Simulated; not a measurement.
All-electron atom: Co+ in [Ar] 3d8.

Method: scalar-relativistic Kohn-Sham, SCAN, spin-polarised, spherical densities, finite nucleus; open shells are filled with parallel spins first; meta-GGA in the generalised Kohn-Sham scheme; Fermi nuclear charge, rms radius 3.7875 fm; computed with a radial shooting solver on a logarithmic mesh with Libxc functionals.

Energy parts (eV):
part                      energy
total                 -37913.512
kinetic                38403.524
electron-nucleus      -90736.419
Hartree                16046.356
exchange-correlation   -1626.973

Orbitals (lengths in bohr, moments of r in powers of bohr; r(90%) holds 90 % of the orbital's charge):
| orbital | occ. | eigenvalue (eV) | r(90%) | <r^4> |
|---|---|---|---|---|
| 1s down | 1 | -7621.874 | 0.100 | 0.00004652 |
| 1s up | 1 | -7621.871 | 0.100 | 0.00004652 |
| 2s up | 1 | -912.0422 | 0.395 | 0.01031 |
| 2s down | 1 | -910.6787 | 0.395 | 0.01026 |
| 2p up | 3 | -779.7437 | 0.368 | 0.007856 |
| 2p down | 3 | -778.7260 | 0.368 | 0.007808 |
| 3s up | 1 | -110.4341 | 1.16 | 0.7907 |
| 3s down | 1 | -107.6944 | 1.17 | 0.8007 |
| 3p up | 3 | -72.2833 | 1.27 | 1.131 |
| 3p down | 3 | -69.5712 | 1.28 | 1.158 |
| 3d up | 5 | -13.2355 | 1.97 | 8.077 |
| 3d down | 3 | -10.8508 | 2.13 | 11.63 |

The highest occupied level is 3d down at -10.851 eV. Spin moment in Bohr magnetons: 2. The electron density at the nucleus is 1.734e+04 e/bohr^3 (large components only). Summed over all electrons, <r^2> = 20.78 bohr^2, which gives a Langevin (diamagnetic) susceptibility term of -16.5 x 10^-6 cm^3/mol. For comparison, the ionisation energy in NIST's Atomic Spectra Database is 17.084 eV (measured). In exact Kohn-Sham theory the highest level is minus the ionisation energy, but local and semilocal functionals leave it too shallow, through self-interaction and a potential that decays too fast; potentials with the right tail come closer. The density falls to 0.001 e/bohr^3 at r = 3.42 bohr. The spin density at the nucleus is -0.595 e/bohr^3 (1s -0.008, 2s -1.519, 3s 0.932).

Empty levels of this run are not shown, since the potential may be unsettled where no density lies.

The run behind this took 0.13 s on one thread (processor not recorded).
